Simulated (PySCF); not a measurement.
Stepwise substitution at one centre (Ge Cl-OCH3). All species are isolated molecules in the gas phase. One relaxed conformer stands for each flexible species; it need not be the lowest. Strings in code marks are SMILES.

The numbers are results of PySCF 2.14.0 with B3LYP-D3(BJ)/def2-TZVP // PBE0-D3(BJ)/def2-SVP, not measurements. B3LYP has the VWN-RPA correlation part, as in Gaussian. Excitations are Tamm–Dancoff values on a coarser integration grid. The basis has no diffuse functions, so Rydberg states are missing or too high.

```csv
species,LUMO (eV),T1 excitation (TDA) (eV),HOMO (eV)
0 of 4 Cl replaced by OCH3 (`[Cl][Ge]([Cl])([Cl])[Cl]`),-2.66,–,-9.36
1 of 4 Cl replaced by OCH3,-2.03,5.24,-8.65
"2 of 4 Cl replaced by OCH3 (`C[O][Ge]([Cl])([Cl])[O]C` (C–O–Ge–Cl torsion 58°, Cl–Ge–O–C torsion 58°))",-1.34,5.59,-8.37
3 of 4 Cl replaced by OCH3 (`C[O][Ge]([Cl])([O]C)[O]C`),-0.62,6.02,-8.16
```
